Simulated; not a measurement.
Two isomers of C9H12: A = `CCc1cccc(C)c1`, B = `Cc1cc(C)cc(C)c1`.

Isolated molecules relaxed with PBE0-D4/def2-TZVP; ΔE leaves out vibrations. CCSD(T)/CBS adds triple-zeta CCSD(T) − MP2 to the extrapolated MP2 energy (def2 sets, frozen cores). Functionals use def2-TZVPP. B3LYP here is the variant with VWN-RPA as its local correlation; programs differ in this. One conformer a species, not always the lowest.

Task: Which is lower in electronic energy at CCSD(T)/CBS, and by how much? (Best estimate.)

Result: The calculation gave: B, by 7.7 kJ/mol.

Task: Give E(B) − E(A) in kJ/mol with BLYP-D4, B3LYP-D4, CCSD/def2-TZVPP, B2PLYP, B3LYP, PBE-D4, CCSD(T)/def2-SVP. (Estimate.)

Result: Computed: BLYP-D4 -10.2, B3LYP-D4 -9.8, CCSD/def2-TZVPP -7.6, B2PLYP -9.3, B3LYP -9.7, PBE-D4 -11.6, CCSD(T)/def2-SVP -9.1. None reverses the order clearly.

Largest T1 diagnostic: 0.010.

Leaving LDA and LC-ωPBE aside and taking each functional with its dispersion term where it has one, the values, not all of them listed here, spread over 3.1 kJ/mol, from B97M-V to BHLYP-D4.

Wall times of runs on species here (21 atoms): BHLYP-D4/def2-TZVPP single point (2 runs), 2.4 to 2.7 s each; CCSD(T)/def2-TZVPP single point (2 runs), 28 to 34 s each. They ran on one NVIDIA H100 GPU, with 2 threads of AMD EPYC 7R13. The hosts and some GPUs were shared, and the program was a development build.
